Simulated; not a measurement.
The numbers below are computed, except where a source is named.
The berkelium ion Bk2+, 95 electrons, occupied as [Rn] 5f9. Code: a radial shooting solver on a logarithmic mesh with Libxc functionals. Model: scalar-relativistic Kohn-Sham, LDA (Slater exchange, Perdew-Wang correlation), spin-polarised, spherical densities, point nucleus; open shells are filled with parallel spins first (spin-orbit coupling, left out, can overturn this in heavy ions).

Radial electron density D(r) = 4 pi r^2 rho(r):

| r (bohr) | D(r) (e/bohr) | spin D(r) |
|---|---|---|
| 0.001134 | 34.56 | -0.0000513 |
| 0.001331 | 41.64 | -0.0000611 |
| 0.001562 | 49.83 | -0.0000722 |
| 0.001818 | 58.66 | -0.0000837 |
| 0.002134 | 69.02 | -0.0000967 |
| 0.002504 | 80.33 | -0.000110 |
| 0.002915 | 91.70 | -0.000122 |
| 0.003421 | 103.9 | -0.000134 |
| 0.004015 | 115.7 | -0.000142 |
| 0.004674 | 125.9 | -0.000148 |
| 0.005485 | 134.7 | -0.000148 |
| 0.006436 | 140.5 | -0.000145 |
| 0.007493 | 142.7 | -0.000139 |
| 0.008793 | 141.4 | -0.000134 |
| 0.01032 | 136.8 | -0.000139 |
| 0.01201 | 131.0 | -0.000165 |
| 0.0141 | 125.7 | -0.000234 |
| 0.01654 | 124.4 | -0.000366 |
| 0.01926 | 129.5 | -0.000574 |
| 0.0226 | 142.6 | -0.000896 |
| 0.02652 | 161.4 | -0.00133 |
| 0.03088 | 179.7 | -0.00180 |
| 0.03623 | 192.2 | -0.00221 |
| 0.04252 | 191.9 | -0.00200 |
| 0.0495 | 179.9 | 0.0000545 |
| 0.05809 | 162.7 | 0.00748 |
| 0.06817 | 153.5 | 0.0275 |
| 0.07936 | 159.8 | 0.0699 |
| 0.09313 | 177.2 | 0.158 |
| 0.1093 | 188.3 | 0.313 |
| 0.1272 | 178.4 | 0.532 |
| 0.1493 | 149.3 | 0.823 |
| 0.1752 | 123.6 | 1.11 |
| 0.204 | 120.3 | 1.26 |
| 0.2394 | 133.5 | 1.17 |
| 0.2809 | 137.8 | 0.797 |
| 0.327 | 118.5 | 0.310 |
| 0.3837 | 84.05 | -0.00977 |
| 0.4503 | 57.57 | 0.244 |
| 0.5243 | 48.27 | 1.17 |
| 0.6152 | 46.52 | 2.63 |
| 0.722 | 42.02 | 4.04 |
| 0.8405 | 33.70 | 4.81 |
| 0.9863 | 24.88 | 4.79 |
| 1.157 | 18.58 | 4.07 |
| 1.347 | 14.33 | 3.06 |
| 1.581 | 10.38 | 1.99 |
| 1.856 | 6.689 | 1.13 |
| 2.16 | 3.813 | 0.584 |
| 2.535 | 1.774 | 0.256 |
| 2.975 | 0.6792 | 0.0982 |
| 3.463 | 0.2254 | 0.0348 |
| 4.064 | 0.05753 | 0.00989 |
| 4.769 | 0.01197 | 0.00223 |
| 5.552 | 0.002233 | 0.000401 |
| 6.516 | 0.0003057 | 0.0000406 |

D(r) has 4 maxima, at r = 0.00768, 0.0393, 0.110, 0.268 bohr, and minima at 0.0159, 0.0693, 0.193 bohr, inside which lie 1.83, 10.78, 30.22 electrons.

The run behind this took 0.47 s on one thread of Intel Xeon Platinum 8488C. The host was shared, so the time is rough.
